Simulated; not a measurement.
Results of a calculation; reference values are marked as such.
All-electron atom: Bi in [Xe] 4f14 5d9 6s2 6p3 5f1 (not the ground configuration). Code: a radial shooting solver on a logarithmic mesh with Libxc functionals. Model: scalar-relativistic Kohn-Sham, PBEsol, spin-polarised, spherical densities, point nucleus; open shells are filled with parallel spins first (spin-orbit coupling, left out, can overturn this in heavy ions).

Normalised radial functions P(r) = r R(r), r in bohr:

r	5d down	5f up
0.003051	0.0002	0.0000
0.005257	0.0010	0.0000
0.008985	0.0043	0.0000
0.01548	0.0169	0.0000
0.02646	0.0589	0.0000
0.04522	0.1683	0.0001
0.07791	0.3350	0.0004
0.1332	0.2772	0.0014
0.2294	-0.2997	0.0030
0.3921	-0.4313	0.0027
0.6756	0.5970	-0.0014
1.155	1.0031	-0.0073
1.973	0.4159	-0.0147
3.4	0.0486	-0.0310
5.811	0.0010	-0.0719
10.01	0.0000	-0.1875
17.11	0.0000	-0.2895
29.48	0.0000	-0.0642
50.39	0.0000	-0.0014

5d down: eigenvalue -37.285 eV, 2 radial nodes at r = 0.180, 0.511 bohr, <r> = 1.20 bohr, 90 % of the charge inside 1.79 bohr. 5f up: eigenvalue -0.461 eV, 1 radial node at r = 0.583 bohr, <r> = 16.6 bohr, 90 % of the charge inside 22.8 bohr.

Timing: the run behind this needed 0.48 s of wall time on one thread (processor not recorded).
